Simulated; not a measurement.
The numbers below are computed, except where a source is named.
All-electron atom: At III in [Hg] 6p3. Code: a radial shooting solver on a logarithmic mesh with Libxc functionals. Model: Dirac Kohn-Sham, LDA (Slater exchange, Perdew-Wang correlation), spin-unpolarised, spherical densities, finite nucleus; open shells are shared between the two j in proportion to 2j + 1; Fermi nuclear charge, rms radius 5.5391 fm.

Unscreened Slater integrals over Kohn-Sham orbitals (hartree). Large and small components are both included.

integral            value
F0(6p3/2,6p3/2)   0.37173
F2(6p3/2,6p3/2)   0.20354
F0(6p3/2,6p1/2)   0.39056
G2(6p3/2,6p1/2)   0.20597
F0(6p3/2,6s1/2)   0.41200
G1(6p3/2,6s1/2)   0.24564
F0(6p3/2,5d5/2)   0.45594
F2(6p3/2,5d5/2)   0.14522
G1(6p3/2,5d5/2)  0.049176
G3(6p3/2,5d5/2)  0.044302
F0(6p1/2,6p1/2)   0.41401
F0(6p1/2,6s1/2)   0.44149
G1(6p1/2,6s1/2)   0.29847
F0(6p1/2,5d5/2)   0.50065
G3(6p1/2,5d5/2)  0.066192
F0(6s1/2,6s1/2)   0.47728
F0(6s1/2,5d5/2)   0.56175
G2(6s1/2,5d5/2)   0.11477
F0(5d5/2,5d5/2)   0.79399
F2(5d5/2,5d5/2)   0.41787
F4(5d5/2,5d5/2)   0.28114

Timing: the calculation behind this took 0.18 s on one thread (processor not recorded).
